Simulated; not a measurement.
C$_{3}$H$_{3}$N$_{2}$, charge -1, singlet, at a GFN2-xTB geometry (a state made from the parent by changing its charge) (a gas-phase anion, which may not be bound at this level); HF/cc-pVDZ.

The program was given this input:
Input:
```yaml
crystal:
  periodic: [false, false, false]
  atoms:
    - {symbol: C, position_ang: [-0.98064296, -0.44169372, 0.33910862]}
    - {symbol: C, position_ang: [-0.78671266, 0.71385808, -0.37846853]}
    - {symbol: N, position_ang: [0.54588291, 0.89431659, -0.58365786]}
    - {symbol: C, position_ang: [1.07915436, -0.16618464, 0.02403332]}
    - {symbol: N, position_ang: [0.22576324, -1.01314642, 0.60084281]}
    - {symbol: H, position_ang: [-1.90558721, -0.89219903, 0.67960034]}
    - {symbol: H, position_ang: [-1.51764997, 1.41936128, -0.75583757]}
    - {symbol: H, position_ang: [2.15092169, -0.33123172, 0.04790212]}
basis:
  gaussian:
    orbitals: cc-pVDZ
hamiltonian:
  xc: hf
total_charge: -1
```

Write the output that the program gives for this input, abridged.


```
Functional definition: HF
797 factors; integrals over basis functions are off by at most 1.1e-3 eV
mean field evaluation 1: about -6099.6768 eV, gradient 2.5e1 eV
mean field evaluation 2: about -6099.9674 eV, gradient 2.6e1 eV
mean field evaluation 4: about -6102.0045 eV, gradient 3.7e0 eV
mean field evaluation 8: about -6102.0487 eV, gradient 2.3e-1 eV
mean field -6102.04911742 eV, -224.2461689478 hartree, gradient 2.9e-5 eV, S^2 0.000000; 0 other end points of the search recorded, 0 dependent functions left out
reference -6102.04911742 eV, -224.2461689478 hartree; 18, 18 occupied and 67, 67 virtual orbitals, 797 factors
Total energy: -6102.04911742 eV, -224.2461689478 hartree
```
